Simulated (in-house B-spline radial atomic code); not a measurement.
## Ionising Md with different functionals

Computed with a B-spline radial code for spherical atoms: scalar-relativistic (spin-free X2C) Hamiltonian, Fermi nucleus of rms radius 5.89206 fm, spin-polarised at highest spin, spherical fractional occupations for the functionals, and exact exchange of hybrids averaged over the configuration. The ionisation energy is the difference of two self-consistent energies, [Rn] 5f13 7s2 → [Rn] 5f13 7s1, without Breit or QED terms; ε is the level of the shell that loses the electron (its least bound occupied spin orbital). There is no spin-orbit coupling in this Hamiltonian.

```
   method                    rung  ΔSCF (eV)  -ε(7s) (eV)
     PBE0           global hybrid       6.38         4.59
    B3LYP           global hybrid       6.63         4.55
    TPSSh           global hybrid       6.29         4.19
BHandHLYP           global hybrid       6.34         5.06
  r2SCAN0           global hybrid       6.26         4.66
    B97-1           global hybrid          ?            ?
    HSE06  range-separated hybrid       6.40         4.28
    wB97X  range-separated hybrid          ?            ?
CAM-B3LYP  range-separated hybrid       6.55         5.56
  LC-wPBE  range-separated hybrid       6.16         6.34
```

(1) What does wB97X give?

(2) What does B97-1 give?

(3) Among the functionals, which spreads more, the ΔSCF values or the orbital energies?

(4) How do they compare with the NIST value?

Answers

(1) ΔSCF 6.70 eV, and -ε(7s) = 6.41 eV.

(2) ΔSCF 6.65 eV, and -ε(7s) = 4.44 eV.

(3) The orbital energies: ΔSCF values span about 0.55 eV and the orbital energies 2.23 eV; here energy differences depend much less on the functional than eigenvalues do.

(4) NIST lists 6.58 eV ± 0.07 (semi-empirical, ground level to ground level). Errors run from -0.42 to +0.12 eV; CAM-B3LYP is closest (-0.03 eV), though others lie within the uncertainty of it, and part of that can be cancellation, since the calculations leave out spin-orbit coupling, Breit-QED terms, multiplet and fine-structure energies.

Cost: 10 timed runs behind this took 0.81 to 7.7 s of wall time each (median 1.2 s), on one thread (processor not recorded).
